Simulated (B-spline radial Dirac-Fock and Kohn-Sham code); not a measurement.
**Elastic scattering of 413 eV electrons by the free curium atom**

Model: relativistic (Dirac) partial waves in the static field of the Dirac-Fock atom with Furness-McCarthy exchange, without polarisation or absorption potentials. Program: a radial atomic solver.

```
θ (°)  dσ/dΩ (a₀²/sr)  Sherman function
    0             224             0.000
  0.5             222             0.000
    1             218             0.000
    2             200            -0.001
    4             146            -0.001
    8            51.7            -0.003
   12            17.7            -0.001
   16            8.96             0.014
   24            4.98             0.046
   32            2.18             0.055
   45           0.226            -0.321
   60            1.37             0.025
   75           0.285             0.229
   90           0.249            -0.341
  105           0.494            -0.211
  120          0.0274            -0.160
  135           0.191             0.198
  150          0.0164             0.165
  165           0.658            -0.038
  180            1.61             0.000
```

The total elastic cross section is 18.8 a₀², the first transport cross section 4.41 a₀² and the second, weighted with (3/2) sin²θ, 6.36 a₀². The mean deflection is ⟨1 − cos θ⟩ = 0.234, and 9.1 % of the collisions scatter beyond 90°.

On this grid of angles the cross section has minima near 45°, 90°, 120°, 150°, from interference among the few low partial waves with large phase shifts.

Phase shifts modulo π (rad) for κ = −1 to −5: 1.028, -1.407, -0.693, -0.249, 0.082.

Values without a named source are computed, but for edge energies of neutral atoms, which are taken from tables.
